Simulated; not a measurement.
Correlation energies from several functionals, in hartree. Species: Pu41+ [Kr] 4d10 4f7; Sb [Kr] 4d10 5s2 5p3; F6+ [He] 2s1; Tc28+ [Ne] 3s2 3p3; Cl2+ [Ne] 3s2 3p3. Calculated with a radial shooting solver on a logarithmic mesh with Libxc functionals: non-relativistic Kohn-Sham, LDA (Slater exchange, Perdew-Wang correlation), spin-polarised, spherical densities, point nucleus. Every spin shell is full or empty, so the densities are truly spherical. Functionals are evaluated on that one density, not self-consistently.

| functional | Pu41+ | Sb | F6+ | Tc28+ | Cl2+ |
|---|---|---|---|---|---|
| PW92 | -6.5648 | -4.8336 | -0.23322 | -1.6823 | -1.1950 |
| PZ | -6.5698 | -4.8305 | -0.23249 | -1.6760 | -1.1889 |
| Wigner | -2.8637 | -2.6499 | -0.11537 | -0.75109 | -0.70570 |
| Chachiyo | -6.5055 | -4.7689 | -0.22961 | -1.6583 | -1.1710 |
| PBE | -3.4757 | -2.7012 | -0.057685 | -0.64325 | -0.55304 |
| LYP | -3.0352 | -2.5549 | -0.079092 | -0.74036 | -0.60612 |
| P86 | -4.1351 | -3.0642 | -0.075966 | -0.89861 | -0.63031 |
| TPSS | -3.4785 | -2.7015 | -0.055900 | -0.65028 | -0.55911 |
| r2SCAN | -3.4688 | -2.7184 | -0.057826 | -0.66981 | -0.55842 |
| B95 | -4.7232 | -3.2832 | -0.083792 | -0.95806 | -0.65436 |
| Tao-Mo | -3.3980 | -2.6080 | -0.040404 | -0.60040 | -0.50700 |

Cost: 5 timed runs behind this needed 0.06 to 0.19 s of wall time each (median 0.1 s), on one thread (processor not recorded).
